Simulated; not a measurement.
Species: NS, charge 0, doublet. NS (SMILES [N]=S, doublet).
B3LYP-D3(BJ)/def2-TZVP minimum from the program:
```
N
S 1 1.4918
```
Charge 0, spin multiplicity 2.

Total energies in cc-pV(T+d)Z, 11 correlated electrons, 6 frozen orbitals. UHF or UKS for unpaired electrons; spin-orbit terms are left out. Correlated methods leave the cores frozen. No relativity. The UHF reference of NS ([N]=S, doublet) is spin-contaminated (<S^2> = 0.97). It is a local minimum, not the lowest UHF solution: another lies at -451.95855 Eh, with stronger contamination (<S^2> = 1.18). All rows here build on the higher, less contaminated one.

| method | program | energy (Eh) | minus CCSDT(Q) (mEh) |
|---|---|---|---|
| HF | unnamed code | -451.94921 | 386.86 |
| MP2 | unnamed code | -452.28072 | 55.35 |
| CCSD | unnamed code | -452.31132 | 24.75 |
| CCSD(T) | unnamed code | -452.33286 | 3.21 |
| CCSDT(Q) | unnamed code | -452.33607 | 0.00 |

Rough core times of the program's runs on a shared machine: CCSD(T) under 20 s, CCSDT(Q) 2 min.
